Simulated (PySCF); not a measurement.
# $^{15}$N chemical shifts

How the numbers were obtained: GIAO PBE0/pcSseg-1 shieldings, GFN2-xTB structure, in PySCF 2.14.0 with density-fitted response routines (in vacuum, one computed conformer, fast rotation and ring inversion assumed for equivalent nuclei, no relativistic terms).

Shieldings were converted by a linear fit to measured shifts: $^{15}$N (scatter 6.3 ppm rms vs CH3NO2, solution or neat liquid). A few per cent of atoms miss by over 2 rms, more outside the fitted compound classes.

Give the $^{15}$N shifts of `Cc1nn([SiH](C)C)nc1Cl`, `C=NC(=C)O[SiH2]O`, `CCn1cc(C)cn1`, `Cc1cc(N)cc(F)c1`, `CCc1cc(C)[nH]n1`, `C/N=C/C(F)(F)F`, `C=C/C=N/NC1CC1`, `N#CC1CCNCC1`, `NCc1cccc(F)c1`.

## Answers


```csv
compound,environment,δ (ppm)
[CH3:1][c:2]1[n:3][n:4]([SiH:5]([CH3:6])[CH3:7])[n:8][c:9]1[Cl:10],N3: pyridine-type nitrogen of an azole,-46.2
[CH3:1][c:2]1[n:3][n:4]([SiH:5]([CH3:6])[CH3:7])[n:8][c:9]1[Cl:10],N8: pyridine-type nitrogen of an azole,-54.4
[CH3:1][c:2]1[n:3][n:4]([SiH:5]([CH3:6])[CH3:7])[n:8][c:9]1[Cl:10],N4: pyrrole-type ring nitrogen,-141.0
C=NC(=C)O[SiH2]O,imine nitrogen,-31.8
[CH3:1][CH2:2][n:3]1[cH:4][c:5]([CH3:6])[cH:7][n:8]1,N8: pyridine-type nitrogen of an azole,-71.0
[CH3:1][CH2:2][n:3]1[cH:4][c:5]([CH3:6])[cH:7][n:8]1,N3: pyrrole-type ring nitrogen,-175.4
Cc1cc(N)cc(F)c1,aniline-type nitrogen,-323.3
[CH3:1][CH2:2][c:3]1[cH:4][c:5]([CH3:6])[nH:7][n:8]1,N8: pyridine-type nitrogen of an azole,-86.2
[CH3:1][CH2:2][c:3]1[cH:4][c:5]([CH3:6])[nH:7][n:8]1,N7: pyrrole-type ring nitrogen,-194.6
C/N=C/C(F)(F)F,imine nitrogen,-15.4
[CH2:1]=[CH:2]/[CH:3]=[N:4]/[NH:5][CH:6]1[CH2:7][CH2:8]1,N4: imine nitrogen,-33.6
[CH2:1]=[CH:2]/[CH:3]=[N:4]/[NH:5][CH:6]1[CH2:7][CH2:8]1,N5: nitrogen bonded to O or N,-257.2
[N:1]#[C:2][CH:3]1[CH2:4][CH2:5][NH:6][CH2:7][CH2:8]1,N1: nitrile nitrogen,-121.9
[N:1]#[C:2][CH:3]1[CH2:4][CH2:5][NH:6][CH2:7][CH2:8]1,N6: amine nitrogen,-343.0
NCc1cccc(F)c1,amine nitrogen,-337.9
```

Cost: 9 timed runs behind this (PBE0/pcSseg-1 NMR shielding; inputs of 11 to 20 atoms) took 17 to 83 s of wall time each (median 28 s), on one thread of various Arm Neoverse and Intel Xeon processors (where recorded). Some hosts were shared with other jobs.
